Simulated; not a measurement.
`C[S][Cd][OH]` + H₂O → `[OH][Cd][OH]` + CH₃SH  (formal hydrolysis of a Cd–S bond)

Calculated with an electronic-structure code (gas phase, PBE0-D4/def2-TZVP geometries, no zero-point term in ΔE). CBS: MP2 limit from def2 TZ/QZ plus the TZ coupled-cluster correction, frozen cores. This one scheme is used for every species. Functionals use def2-TZVPP. def2 core potentials past Kr. For Cd outer-core shells are correlated without core-valence functions, which leaves a few kJ/mol of doubt a bond. Each species was taken in one conformer, which may not be the lowest.

Question: Is it downhill or uphill in electronic energy at CCSD(T)/CBS, and by how much? (An estimate is asked.)

Answer: Computed: Uphill: ΔE = +79.5 kJ/mol.

Question: What do these levels give: LDA (SPW92), BLYP-D4, B97M-V, SCS-MP2/def2-QZVPP, HF/CBS(def2), MP2/CBS(def2)? (An estimate is asked.)

Answer: Computed: LDA (SPW92) 77.3, BLYP-D4 69.1, B97M-V 70.6, SCS-MP2/def2-QZVPP 75.2, HF/CBS(def2) 76.1, MP2/CBS(def2) 85.1 kJ/mol.

Largest T1 diagnostic among the species: 0.017.

From PBE to PBE0 (25 % exact exchange), in def2-TZVPP and without D4, ΔE moves by +7.5 kJ/mol. At CCSD(T), def2-SVP lies −5.2 kJ/mol from the extrapolated value and def2-TZVPP −5.5 kJ/mol.

Wall-clock times of runs on species here (3 to 8 atoms): BLYP-D4/def2-TZVPP single point (4 runs), 0.2 to 1.6 s each; PBE0-D4/def2-TZVP vibrational analysis (4 runs), 0.8 to 72 s each. They ran on 2 to 4 threads of various AMD EPYC, Arm Neoverse and Intel Xeon processors (where recorded). Some hosts were shared, so the times are rough. The program was a development build.
